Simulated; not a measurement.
Gas-phase electronic energies from the program, PBE0-D4/def2-TZVP geometries. CBS: MP2 limit from def2 TZ/QZ plus the TZ coupled-cluster correction, frozen cores. For Se outer-core shells are correlated without core-valence functions, which leaves a few kJ/mol of doubt a bond. Scalar relativity is left out up to krypton. Each species was taken in one conformer, which may not be the lowest.

Reaction (cleavage of the Si–Si bond): `NC[SiH]([SiH3])S` + `O[SiH2][SeH]` → `O[SiH2][Se][SiH3]` + `NC[SiH2]S`

```
            species  MP2/def2-QZVPP energy (Eh)
 `NC[SiH]([SiH3])S`                 -1073.96389
     `O[SiH2][SeH]`                 -2767.12848
`O[SiH2][Se][SiH3]`                 -3057.40416
        `NC[SiH2]S`                  -783.71495
```

(1) Work out ΔE.

Largest T1 diagnostic among the species: 0.011.

Results:

(1) ΔE = (-3057.40416) + (-783.71495) − (-1073.96389) − (-2767.12848) = -0.02674 Eh = -70.2 kJ/mol. CCSD(T)/CBS gives -62.2 kJ/mol.

In def2-TZVPP, CCSD(T) changes the Hartree–Fock value by +13.9 kJ/mol (the triples alone add +1.5 kJ/mol) and MP2 changes it by +4.6 kJ/mol. From PBE to PBE0 (25 % exact exchange), in def2-TZVPP and without D4, ΔE moves by −5.8 kJ/mol.

Wall times of runs on species here (7 to 14 atoms): PBE0-D4/def2-TZVPP single point (4 runs), 2.6 to 3 s each on 2 to 4 threads, plus one NVIDIA H100 GPU for one of the runs; PBE0-D4/def2-TZVP vibrational analysis, 97 s on 2 threads. They ran on various AMD EPYC, Arm Neoverse and Intel Xeon processors. The hosts and some GPUs were shared, so the times are rough. The program was a development build.
